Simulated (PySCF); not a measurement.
## PaP at ROHF-MP2

Level: ROHF-MP2. PySCF, spin-free X2C with a Gaussian nucleus, basis sets Pa ANO-RCC-VDZP, P ANO-RCC-VDZP.

| Property | Result |
| --- | --- |
| state | triplet, about 1.4 electrons in the 5f shell (Mulliken), real f orbitals that mix terms |
| bond length | 2.357 Å |
| harmonic wavenumber | 467 cm⁻¹ |
| force constant | 3.51 mdyn/Å |
| rotational constant Be | 0.1111 cm⁻¹ |
| anharmonicity ωexe | 1.37 cm⁻¹ |
| vibration–rotation constant αe | 0.000368 cm⁻¹ |

Correlated steps freeze 39 core orbitals. These are scalar-relativistic numbers at best; spin–orbit coupling would shift them, the dissociation energy most. The state is the lowest single determinant that the PBE0 search found; with open d or f shells the true ground state can be another one.
